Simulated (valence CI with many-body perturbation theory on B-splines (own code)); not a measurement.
**E1 transitions of Ra⁵⁷⁺**

Computed by valence CI with perturbative core correlation (CI+MBPT): three valence electrons over a frozen Dirac-Fock core [Ar] 3d10, a basis of 11 s, 11 p, 10 d, 8 f, 5 g, 2 h functions for each j, with the one-electron correlation potential Σ1 (screened to all orders), the two-electron term Σ2, the three-electron term Σ3, Breit, model QED; selected single and double excitations, second order for the rest, scaled by the run's own slope (own B-spline code, finite nucleus).

No measured spectrum was set against this ion. As an estimate, large intervals hold to a few tenths of a per cent, small ones and those within an open d or f shell to about a per cent.

Lines 51 to 100 of 560 in falling wavelength, among levels below 11094 × 10³ cm⁻¹, chosen from the strongest by gf and those to the six lowest levels. Wavelengths and rates use the calculated energies. Electric multipoles are in the length gauge with retardation, E1 and E2 with the static RPA response of the core. Weak lines are less certain than strong ones. Lines between different terms over intervals too small for the method are left out, as are lines whose strength nearly cancels. The highest levels of a list are the least certain.

Levels are named by their leading jj configuration (3d3/2^4 stands for four electrons in 3d with j = 3/2), which in mixed levels can hold well under half, so a name can repeat and another be missing. Letters in brackets count levels of one name in rising energy.

```tsv
λ vac (nm)	Upper	Lower	A (s⁻¹)	log gf	Branch %
8.472	(4p1/2 4p3/2 4f7/2) J=5/2 [a]	(4s 4p3/2 4f7/2) J=7/2 [a]	4.08e+10	-0.58	1.9
8.344	(4p1/2 4p3/2 4d5/2) J=7/2 [a]	(4s 4p3/2 4d5/2) J=9/2	7.02e+10	-0.23	3.5
8.328	(4p1/2 4p3/2 4f7/2) J=11/2	(4s 4p3/2 4f7/2) J=11/2	4.25e+10	-0.28	2.8
8.307	(4p1/2 4p3/2^2) J=3/2	(4s 4p3/2^2) J=5/2	7.27e+10	-0.52	1.9
8.301	(4p1/2 4p3/2 4d5/2) J=5/2 [b]	(4s 4p3/2 4d5/2) J=7/2 [a]	3.98e+10	-0.61	1.3
8.285	(4p1/2^2 4p3/2) J=3/2	(4s 4p1/2 4p3/2) J=5/2	1.01e+11	-0.38	8.0
8.221	(4p1/2 4p3/2^2) J=5/2	(4s 4p3/2^2) J=5/2	4.55e+10	-0.56	1.7
8.112	(4p1/2 4p3/2 4d5/2) J=9/2	(4s 4p3/2 4d5/2) J=9/2	4.48e+10	-0.35	3.5
8.075	(4p1/2 4p3/2 4d3/2) J=5/2 [b]	(4s 4p3/2 4d3/2) J=7/2	7.74e+10	-0.34	1.4
7.709	(4p1/2^2 4p3/2) J=3/2	(4s 4p1/2 4p3/2) J=3/2 [a]	2.59e+10	-1.03	2.1
7.037	(4s 4p1/2 4d3/2) J=3/2 [a]	(4s 4p1/2 4p3/2) J=3/2 [b]	2.89e+10	-1.07	19.0
6.646	(4s 4p1/2 4d3/2) J=5/2	(4s 4p1/2 4p3/2) J=3/2 [b]	5.44e+09	-1.67	7.9
6.483	(4s 4p1/2 4d3/2) J=3/2 [a]	(4s 4p1/2 4p3/2) J=5/2	9.64e+09	-1.61	6.4
6.221	(4p1/2 4d3/2 4d5/2) J=9/2	(4p1/2 4p3/2 4d5/2) J=9/2	6.56e+10	-0.42	14.1
6.150	(4s 4p1/2 4d3/2) J=5/2	(4s 4p1/2 4p3/2) J=5/2	4.05e+10	-0.86	58.8
6.124	(4s 4p1/2 4d3/2) J=3/2 [a]	(4s 4p1/2 4p3/2) J=3/2 [a]	1.07e+10	-1.62	7.1
6.102	(4s 4p1/2 4d3/2) J=1/2	(4s 4p1/2 4p3/2) J=3/2 [b]	4.14e+09	-2.34	0.1
6.023	(4s 4p1/2 4d3/2) J=3/2 [b]	(4s 4p1/2 4p3/2) J=3/2 [b]	1.17e+10	-1.60	0.2
5.826	(4s 4p1/2 4d3/2) J=5/2	(4s 4p1/2 4p3/2) J=3/2 [a]	1.72e+09	-2.28	2.5
5.823	(4s^2 4d3/2) J=3/2	(4s^2 4p3/2) J=3/2	1.92e+10	-1.41	0.4
5.612	(4s 4p1/2 4d3/2) J=3/2 [b]	(4s 4p1/2 4p3/2) J=5/2	1.43e+09	-2.57	0.0
5.497	(4s 4p3/2 4f7/2) J=3/2	(4s 4p3/2 4d5/2) J=1/2	1.37e+11	-0.60	14.0
5.480	(4s 4p3/2 4f7/2) J=7/2 [a]	(4s 4p3/2 4d5/2) J=7/2 [a]	7.46e+10	-0.57	14.0
5.460	(4s 4d3/2 4f7/2) J=7/2 [b]	(4s 4d3/2 4d5/2) J=5/2 [c]	8.67e+10	-0.51	2.2
5.404	(4s 4p1/2 4d3/2) J=1/2	(4s 4p1/2 4p3/2) J=3/2 [a]	1.26e+10	-1.96	0.3
5.395	(4s 4d3/2 4f7/2) J=3/2	(4s 4d3/2 4d5/2) J=1/2	1.98e+11	-0.46	4.9
5.364	(4s 4d3/2 4f7/2) J=7/2 [b]	(4s 4d3/2 4d5/2) J=5/2 [b]	7.76e+10	-0.57	2.0
5.360	(4s 4p1/2 4f7/2) J=5/2	(4s 4p1/2 4d5/2) J=3/2	3.39e+11	-0.06	71.2
5.350	(4s 4p1/2 4f7/2) J=7/2 [b]	(4s 4p1/2 4d5/2) J=5/2 [b]	2.65e+11	-0.04	73.4
5.341	(4s 4p1/2 4d3/2) J=3/2 [b]	(4s 4p1/2 4p3/2) J=3/2 [a]	2.89e+10	-1.31	0.6
5.311	(4s 4p3/2 4f7/2) J=7/2 [a]	(4s 4p3/2 4d5/2) J=5/2 [a]	1.84e+11	-0.21	34.6
5.284	(4s^2 4f7/2) J=7/2	(4s^2 4d5/2) J=5/2	3.37e+11	0.05	97.6
5.278	(4s 4d3/2 4f7/2) J=7/2 [b]	(4s 4d3/2 4d5/2) J=7/2 [b]	7.46e+10	-0.60	1.9
5.266	(4s 4p3/2 4f5/2) J=5/2	(4s 4p3/2 4d5/2) J=3/2 [a]	1.44e+11	-0.44	7.3
5.263	(4p1/2^2 4f7/2) J=7/2	(4p1/2^2 4d5/2) J=5/2	2.68e+11	-0.05	56.5
5.260	(4s 4p1/2 4f7/2) J=7/2 [a]	(4s 4p1/2 4d5/2) J=5/2 [a]	3.14e+11	0.02	96.2
5.250	(4s 4p3/2 4f7/2) J=7/2 [b]	(4s 4p3/2 4d5/2) J=7/2 [b]	6.94e+10	-0.64	2.6
5.245	(4s 4d3/2 4f7/2) J=7/2 [a]	(4s 4d3/2 4d5/2) J=5/2 [a]	2.06e+11	-0.17	6.4
5.245	(4s 4p1/2 4f7/2) J=9/2	(4s 4p1/2 4d5/2) J=7/2	2.61e+11	0.03	87.1
5.244	(4s 4d3/2 4f7/2) J=5/2 [a]	(4s 4d3/2 4d5/2) J=3/2 [a]	2.53e+11	-0.20	7.5
5.238	(4p1/2 4p3/2 4f7/2) J=7/2 [b]	(4p1/2 4p3/2 4d5/2) J=5/2 [a]	1.94e+11	-0.19	11.2
5.233	(4s 4d3/2 4f7/2) J=9/2 [b]	(4s 4d3/2 4d5/2) J=7/2 [b]	2.17e+11	-0.05	7.0
5.228	(4s 4p3/2 4f7/2) J=9/2 [b]	(4s 4p3/2 4d5/2) J=7/2 [b]	1.63e+11	-0.17	6.4
5.227	(4s 4d3/2 4f7/2) J=5/2 [b]	(4s 4p3/2 4f5/2) J=3/2 [a]	1.30e+11	-0.50	3.3
5.215	(4p1/2 4p3/2 4f7/2) J=5/2 [a]	(4p1/2 4p3/2 4d5/2) J=3/2 [a]	3.22e+11	-0.10	15.1
5.206	(4s 4p1/2 4d5/2) J=5/2 [a]	(4s 4p1/2 4p3/2) J=3/2 [b]	7.65e+09	-1.73	1.1
5.197	(4p1/2 4p3/2 4f7/2) J=7/2 [a]	(4p1/2 4p3/2 4d5/2) J=7/2 [a]	6.81e+10	-0.66	3.1
5.191	(4s 4d3/2 4f7/2) J=9/2 [a]	(4s 4d3/2 4d5/2) J=7/2 [a]	2.36e+11	-0.02	7.0
5.180	(4s 4d3/2 4d5/2) J=7/2 [b]	(4s 4p3/2 4d3/2) J=5/2 [b]	9.18e+10	-0.53	2.8
5.177	(4s 4d3/2 4f7/2) J=11/2	(4s 4d3/2 4d5/2) J=9/2	2.14e+11	0.01	7.2
```

The calculation behind this took 86 s on one thread of Arm Neoverse V2. The host was shared with other jobs.
